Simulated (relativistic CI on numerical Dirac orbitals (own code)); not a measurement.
Method of calculation: Dirac-Coulomb-Breit CI, separate exchange-only KLI orbitals for each configuration, QED by a radiative potential, unscaled Slater integrals (own radial code, finite nucleus).

The strongest absorption lines from the ground level of an ion, among the configurations computed and to levels below about 2910 eV (vacuum wavelength in nm, gf): 0.74294 (0.12), 0.97227 (0.68), 1.0112 (0.029), 1.0772 (0.61), 1.1604 (0.54), 2.7877 (3.7), 3.4390 (0.41), 3.9621 (0.00092).

Q: Which ion is it?
A. Sg LXI
B. Cf LI
C. Cf LV
D. Cf LIII

A: D. Cf LIII has 46 electrons and the ground level 4s²4p⁶4d¹⁰ ¹S0; the strongest line goes to 4s²4p⁶4d⁹4f ¹P°1. The pattern of lines fixes the number of electrons, and along that sequence the line energies rise steadily with the charge (about as its square where n changes within one kind of shell, about linearly where n is kept but much faster in heavy ions where fine structure, which grows about as Z⁴, sets the gap, and irregularly where shells cross), which fixes Z. Configurations outside the model, such as inner-shell arrays, can give stronger lines. At this charge energies of transitions that change n are usually good to better than 1 %, and those within a shell (Δn = 0) to a few per cent.

LS names give the leading component of a level, which can be under half, so a name can repeat, a term be missing and a line seem to break the LS rules.

The run behind this took 2 s (wall time) on one thread of Intel Xeon Platinum 8375C (Ice Lake). The host was shared with other jobs, which can slow a run.
